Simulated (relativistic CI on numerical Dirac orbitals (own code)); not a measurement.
**Md XLI: computed level list**

Method of calculation: Dirac-Coulomb-Breit CI, KLI orbitals optimised for each configuration, a model potential for QED, unscaled Slater integrals (own radial code, finite nucleus).

Configurations in the expansion (outside the closed core [Kr]): 4d10.4f14.5s, 4d10.4f14.5p, 4d10.4f14.5d, 4d10.4f13.5s2, 4d10.4f14.5f, 4d10.4f14.5g, 4d10.4f13.5s.5p, 4d10.4f13.5s.5d, 4d10.4f14.6s, 4d9.4f14.5s2, 4d10.4f14.6p, 4d10.4f13.5s.5f, 4d10.4f14.6d, 4d9.4f14.5s.5p, 4d10.4f13.5s.6s, 4d10.4f14.6f, 4d10.4f14.7s. Double excitations out of closed p, d and f shells are left out; levels of such configurations are missing from the list, as are those of other unlisted configurations, and high levels can miss mixing partners.

The lowest level is 4d10.4f14.5s 2S_1/2, with 100 % of that term; Hund's rules for 4d10.4f14.5s give 2S with J = 1/2, in agreement.

```
No.    Configuration  Term     J   E (eV)    %    Next component (%)  Lifetime (s)            jj configuration (%)
  1     4d10.4f14.5s    2S   1/2    0.000  100                                                            5s (100)
  2     4d10.4f14.5p   2P°   1/2   88.220  100                            1.56e-11                     5p1/2 (100)
  3     4d10.4f14.5p   2P°   3/2  226.704  100                            9.08e-13                     5p3/2 (100)
  4    4d10.4f13.5s2   2F°   7/2  266.244  100                            4.14e-03                   4f7/2^7 (100)
  5    4d10.4f13.5s2   2F°   5/2  286.687  100                            1.45e-05           4f5/2^5 4f7/2^8 (100)
  6  4d10.4f13.5s.5p    4D   7/2  343.896   32                 26 4F      2.86e-09          4f7/2^7 5s 5p1/2 (100)
  7  4d10.4f13.5s.5p    2G   9/2  350.496   40                 34 4G      3.33e-11          4f7/2^7 5s 5p1/2 (100)
  8  4d10.4f13.5s.5p    2G   7/2  350.525   33                 28 4D      3.57e-11           4f7/2^7 5s 5p1/2 (99)
  9  4d10.4f13.5s.5p    2D   5/2  350.851   37                 26 2F      3.25e-11           4f7/2^7 5s 5p1/2 (99)
 10     4d10.4f14.5d    2D   3/2  361.637   98  1 4d10.4f13.5s.5p 2D      4.93e-13                      5d3/2 (98)
 11  4d10.4f13.5s.5p    4G   5/2  364.573   56                 16 2F      1.15e-09  4f5/2^5 4f7/2^8 5s 5p1/2 (100)
 12  4d10.4f13.5s.5p    2G   7/2  371.161   42                 31 4G      3.29e-11   4f5/2^5 4f7/2^8 5s 5p1/2 (99)
 13  4d10.4f13.5s.5p    2D   5/2  371.505   30                 25 2F      3.48e-11   4f5/2^5 4f7/2^8 5s 5p1/2 (99)
 14  4d10.4f13.5s.5p    4F   3/2  372.087   46                 39 2D      1.48e-11   4f5/2^5 4f7/2^8 5s 5p1/2 (98)
 15     4d10.4f14.5d    2D   5/2  387.066  100                            1.72e-12                     5d5/2 (100)
 16  4d10.4f13.5s.5p    4G  11/2  483.209  100                            6.71e-08          4f7/2^7 5s 5p3/2 (100)
 17  4d10.4f13.5s.5p    2D   3/2  484.986   73                 25 4D      4.21e-09           4f7/2^7 5s 5p3/2 (99)
 18  4d10.4f13.5s.5p    4D   5/2  485.573   39                 30 2F      7.46e-11           4f7/2^7 5s 5p3/2 (99)
 19  4d10.4f13.5s.5p    2F   7/2  486.503   34                 29 4F      7.19e-11          4f7/2^7 5s 5p3/2 (100)
 20  4d10.4f13.5s.5p    4F   9/2  486.631   56                 26 2G      1.07e-10          4f7/2^7 5s 5p3/2 (100)
 21  4d10.4f13.5s.5p    2D   5/2  497.018   70                 19 2F      6.55e-13           4f7/2^7 5s 5p3/2 (99)
 22  4d10.4f13.5s.5p    2G   9/2  497.745   72                 15 4G      6.10e-13           4f7/2^7 5s 5p3/2 (99)
 23  4d10.4f13.5s.5p    2F   7/2  500.399   70                 15 2G      5.74e-13           4f7/2^7 5s 5p3/2 (99)
 24  4d10.4f13.5s.5p    4D   1/2  502.216  100                            6.66e-08  4f5/2^5 4f7/2^8 5s 5p3/2 (100)
 25  4d10.4f13.5s.5p    4D   3/2  504.273   60                 26 4F      5.13e-11   4f5/2^5 4f7/2^8 5s 5p3/2 (99)
 26  4d10.4f13.5s.5p    2G   9/2  505.356   62                 33 4G      5.48e-11   4f5/2^5 4f7/2^8 5s 5p3/2 (99)
 27  4d10.4f13.5s.5p    4F   5/2  506.634   50                 19 4D      1.02e-10   4f5/2^5 4f7/2^8 5s 5p3/2 (99)
 28  4d10.4f13.5s.5p    4F   7/2  507.121   32                 28 4G      4.74e-11  4f5/2^5 4f7/2^8 5s 5p3/2 (100)
 29  4d10.4f13.5s.5p    2D   3/2  516.995   73                 25 4F      6.48e-13   4f5/2^5 4f7/2^8 5s 5p3/2 (99)
 30  4d10.4f13.5s.5p    2G   7/2  518.548   70                 16 2F      6.06e-13   4f5/2^5 4f7/2^8 5s 5p3/2 (99)
 31  4d10.4f13.5s.5p    2F   5/2  520.714   71                 12 4G      5.72e-13   4f5/2^5 4f7/2^8 5s 5p3/2 (99)
 32     4d10.4f14.5f   2F°   5/2  551.719  100                            9.58e-13                     5f5/2 (100)
 33     4d10.4f14.5f   2F°   7/2  558.411  100                            1.24e-12                     5f7/2 (100)
 34  4d10.4f13.5s.5d   4P°   5/2  621.999   63                27 4D°      5.18e-13           4f7/2^7 5s 5d3/2 (98)
 35  4d10.4f13.5s.5d   2H°   9/2  625.175   50                35 4H°      4.57e-13          4f7/2^7 5s 5d3/2 (100)
 36  4d10.4f13.5s.5d   2P°   3/2  625.800   41                20 4D°      5.31e-13           4f7/2^7 5s 5d3/2 (98)
 37  4d10.4f13.5s.5d   4F°   7/2  626.351   39                30 4D°      4.69e-13           4f7/2^7 5s 5d3/2 (99)
 38  4d10.4f13.5s.5d   4H°  11/2  627.000   45                43 2H°      4.82e-13           4f7/2^7 5s 5d3/2 (98)
 39  4d10.4f13.5s.5d   2F°   5/2  628.816   32                26 4F°      4.95e-13           4f7/2^7 5s 5d3/2 (97)
 40  4d10.4f13.5s.5d   4G°   9/2  629.518   30                29 4F°      4.79e-13           4f7/2^7 5s 5d3/2 (97)
 41  4d10.4f13.5s.5d   2G°   7/2  629.990   40                22 2F°      4.79e-13           4f7/2^7 5s 5d3/2 (97)
 42     4d10.4f14.6s    2S   1/2  643.166  100                            1.79e-13                        6s (100)
 43  4d10.4f13.5s.5d   4H°   7/2  644.647   84                13 2G°      4.58e-13   4f5/2^5 4f7/2^8 5s 5d3/2 (99)
 44  4d10.4f13.5s.5d   2D°   3/2  645.673   25                21 4P°      4.21e-13   4f5/2^5 4f7/2^8 5s 5d3/2 (89)
 45  4d10.4f13.5s.5d   4D°   1/2  647.085   55                23 2P°      5.75e-13   4f5/2^5 4f7/2^8 5s 5d3/2 (71)
```

Energies count from the lowest computed level; ° marks odd parity; lifetimes are radiative, by E1, M1, E2, M2, E3 decay to levels of this space only. Filled j subshells are mostly left out of the jj labels.

The mean weight of the leading LS term, summed over parents, in these 45 levels is 63 %, and that of the leading jj configuration (from the same eigenvectors) 98 %, so jj coupling describes them better and the LS labels are nominal.

At this charge energies of transitions that change n are usually good to better than 1 %, and those within a shell (Δn = 0) to a few per cent.

LS names give the leading component of a level, which can be under half, so a name can repeat, a term be missing and a line seem to break the LS rules.

The run behind this needed 1.7 s (wall time) on one thread of AMD EPYC 7R43 (Zen 3). The host was shared with other jobs.
